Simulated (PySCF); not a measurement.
## A survey of ³³S NMR shifts

PySCF calculation with GFN2-xTB geometry and GIAO PBE0/pcSseg-1 shieldings; fast rotation and ring inversion assumed for equivalent nuclei, relativity neglected, isolated molecule, one computed conformer.

Shieldings were converted by a linear fit to measured shifts: ³³S (scatter 33.3 ppm rms vs sulfate, solution or neat liquid). A few per cent of atoms miss by over 2 rms, more outside the fitted compound classes.

Question: Match the shifts 277, 180, 46, -354, -502, -627 ppm to `NC(=S)c1cccnc1`, `C=C(C)O[SiH2]SC`, `C=C/C=C\c1cnsn1`, `CO[C@@H]1[C@H](C)[Si@@H]1S`, `CSCO[C@@H]1C[SiH2]1`, `O=Cc1coccc1=S`.

Answer: 277: O=Cc1coccc1=S (sulfur bonded to C); 180: C=C/C=C\c1cnsn1 (aromatic ring sulfur); 46: NC(=S)c1cccnc1 (thione sulfur); -354: CSCO[C@@H]1C[SiH2]1 (sulfide sulfur); -502: C=C(C)O[SiH2]SC (sulfur bonded to C, Si); -627: CO[C@@H]1[C@H](C)[Si@@H]1S (sulfur bonded to Si, H).

Time and hardware: 6 timed runs behind this (PBE0/pcSseg-1 NMR shielding; inputs of 13 to 17 atoms) took 17 s to 2 min of wall time each (median 39 s), on one thread of various AMD EPYC and Intel Xeon processors (where recorded). Some hosts were shared with other jobs, which can slow a run.
